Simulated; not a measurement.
A set of 12 reactions (group exchange), with CCSD(T)/CBS values in kJ/mol:

```json
{"reaction": "`B[SiH]([SiH3])Cl` + `BO` → `BBO` + `[SiH3][SiH2]Cl`", "ΔE": "10.3"}
{"reaction": "`[SiH3][Se]BCl` + CH₄ → `C[Se]BCl` + SiH₄", "ΔE": "106.1"}
{"reaction": "`[NH]=[V]([F])([Cl])[Cl]` + CH₄ → `[CH3][V](=[NH])([F])[Cl]` + HCl", "ΔE": "134.5"}
{"reaction": "`BNB(C)N` + CH₄ → `CB(C)N` + `BN`", "ΔE": "77.8"}
{"reaction": "`NBC(N)S` + `C=O` → `NC(S)C=O` + `BN`", "ΔE": "-4.0"}
{"reaction": "`[NH2][Al]([F])[NH][SiH3]` + `F[SiH](F)F` → `F[Si](F)(F)[SiH3]` + `[NH2][Al]([NH2])[F]`", "ΔE": "67.5"}
{"reaction": "`C[SiH2][Al]1[CH2][SiH2]1` + CH₄ → `[CH3][Al]1[CH2][SiH2]1` + `C[SiH3]`", "ΔE": "14.2"}
{"reaction": "`[AlH2][NH][SiH3]` + `C=C(N)CN` → `C=[C](N)[AlH2]` + `NCN[SiH3]`", "ΔE": "150.1"}
{"reaction": "`[SiH3][Sn]([Cl])([Cl])[Cl]` + CH₄ → `[CH3][Sn]([Cl])([Cl])[Cl]` + SiH₄", "ΔE": "41.5"}
{"reaction": "`[F][GeH]([Cl])[I]` + `BrCBr` → `[F][GeH]([Cl])[Br]` + `BrCI`", "ΔE": "-11.2"}
{"reaction": "`N[SiH]([AlH2])[SiH3]` + `C#C` → `C#C[SiH3]` + `N[SiH2][AlH2]`", "ΔE": "-36.4"}
{"reaction": "`CO[Si](F)(Cl)Cl` + `CCSC` → `CO[SiH](Cl)Cl` + `CSC(C)F`", "ΔE": "212.1"}
```

Program: an electronic-structure code. Geometries: PBE0-D4/def2-TZVP. ΔE: electronic, gas phase. CBS: MP2 limit from def2 TZ/QZ plus the TZ coupled-cluster correction, frozen cores. This one scheme is used for every species. Functionals use def2-TZVPP. B3LYP here is the variant with VWN-RPA as its local correlation; programs differ in this. def2 core potentials past Kr. For Br, Ge, I, Se, Sn, V outer-core shells are correlated without core-valence functions, which leaves a few kJ/mol of doubt a bond. Scalar relativity is left out up to krypton. Each species was taken in one conformer, which may not be the lowest.

(1) Give the mean, mean absolute and largest difference (level minus CCSD(T)/CBS, kJ/mol) for: PBE-D4, B3LYP-D4, ωB97X-V, ωB97M-V, B2PLYP, r2SCAN, PBE0, B3LYP, MP2/def2-TZVPP, SCS-MP2/def2-TZVPP, CCSD/def2-TZVPP, CCSD(T)/def2-TZVPP, HF/def2-QZVPP, SCS-MP2/def2-QZVPP. (An estimate is asked.)

The largest T1 diagnostic in the set is 0.031, for `[NH]=[V]([F])([Cl])[Cl]` (customary mark 0.02).

CCSD(T)/CBS is a level of theory with its own doubt, and the functionals carry their triple-zeta basis error, so these figures describe this set and don't rank the functionals.

Results:

(1) The program gave:
```json
{"level": "PBE-D4", "mean": "0.0", "mean absolute": "10.9", "largest": "-23.7"}
{"level": "B3LYP-D4", "mean": "0.1", "mean absolute": "4.7", "largest": "12.6"}
{"level": "ωB97X-V", "mean": "-2.7", "mean absolute": "3.8", "largest": "-11.9"}
{"level": "ωB97M-V", "mean": "-2.1", "mean absolute": "2.8", "largest": "-8.0"}
{"level": "B2PLYP", "mean": "0.6", "mean absolute": "4.8", "largest": "27.6"}
{"level": "r2SCAN", "mean": "1.1", "mean absolute": "5.1", "largest": "19.3"}
{"level": "PBE0", "mean": "-0.8", "mean absolute": "7.1", "largest": "-16.3"}
{"level": "B3LYP", "mean": "-2.1", "mean absolute": "6.0", "largest": "12.5"}
{"level": "MP2/def2-TZVPP", "mean": "3.6", "mean absolute": "7.1", "largest": "38.3"}
{"level": "SCS-MP2/def2-TZVPP", "mean": "1.0", "mean absolute": "6.4", "largest": "26.6"}
{"level": "CCSD/def2-TZVPP", "mean": "-1.8", "mean absolute": "2.6", "largest": "-9.0"}
{"level": "CCSD(T)/def2-TZVPP", "mean": "-0.8", "mean absolute": "1.8", "largest": "-6.2"}
{"level": "HF/def2-QZVPP", "mean": "-2.8", "mean absolute": "7.3", "largest": "-20.1"}
{"level": "SCS-MP2/def2-QZVPP", "mean": "1.5", "mean absolute": "6.0", "largest": "26.2"}
```

Wall-clock times of runs on species here (2 to 14 atoms): PBE-D4/def2-TZVPP single point (42 runs), 0.25 to 6.5 s each on 2 to 4 threads; B3LYP-D4/def2-TZVPP single point (42 runs), 0.25 to 11 s each on 2 to 4 threads; wB97X-V/def2-TZVPP single point (42 runs), 0.6 to 15 s each on 2 to 4 threads; CCSD(T)/def2-QZVPP single point (8 runs), 0.95 to 37 s each on 2 threads, plus one NVIDIA H100 GPU for one of the runs; PBE0-D4/def2-TZVP relaxation (42 runs), 0.65 s to 2 min each on 2 to 4 threads; PBE0-D4/def2-TZVP vibrational analysis (35 runs), 1.5 s to 3.7 min each on 2 to 4 threads. They ran on various AMD EPYC, Arm Neoverse and Intel Xeon processors (where recorded). Some hosts and some GPUs were shared, and the program was a development build.
